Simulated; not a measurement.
The numbers below are computed, except where a source is named.
Species: the berkelium ion Bk77+. Configuration: [Ar] 3d2. Level of theory: scalar-relativistic Kohn-Sham, LDA (Slater exchange, VWN5 correlation), spin-polarised, spherical densities, finite nucleus; open shells are filled with parallel spins first (spin-orbit coupling, left out, can overturn this in heavy ions); Fermi nuclear charge, rms radius 5.82 fm (estimated from 0.836 A^(1/3) + 0.57 fm) (a radial shooting solver on a logarithmic mesh with Libxc functionals).

Normalised radial functions P(r) = r R(r), r in bohr:

```
   r/bohr * 2p down, o 3p down, + 4s up (the largest magnitude, 4.34, reaches the edge; | marks zero, & curves that meet)
  0.00117                             &  +
 0.001475                             o* +
  0.00186                             o*  +
 0.002346                             |&  +
 0.002958                             |o* +
 0.003731                             |o*  +
 0.004705                             | o* +
 0.005934                             |  o &
 0.007483                             |   & *
 0.009437                             |  + o   *
   0.0119                             |+    o     *
  0.01501                            +|       o      *
  0.01893                          +  |         o        *
  0.02387                        +    |          o           *
   0.0301                      +      |           o             *
  0.03796                      +      |         o                *
  0.04788                         +   |     o                   *
  0.06038                            o|+                    *
  0.07614                     o       |      +        *
  0.09603              o              |         &
   0.1211          o                  |    * +
   0.1527            o               +| *
   0.1926                 o +         *
   0.2429              +        o     *
   0.3063                +          o *
   0.3863                       +     &
   0.4872                           + &
   0.6144                             &
   0.7748                             &
```

2p down: eigenvalue -27017 eV, 0 radial nodes, <r> = 0.0496 bohr, 90 % of the charge inside 0.0811 bohr. 3p down: eigenvalue -10916.4 eV, 1 radial node at r = 0.0594 bohr, <r> = 0.133 bohr, 90 % of the charge inside 0.198 bohr. 4s up (empty): eigenvalue -6359.0 eV, 3 radial nodes at r = 0.0139, 0.0579, 0.150 bohr, <r> = 0.248 bohr, 90 % of the charge inside 0.351 bohr.

Timing: the run behind this needed 0.14 s on one thread (processor not recorded).
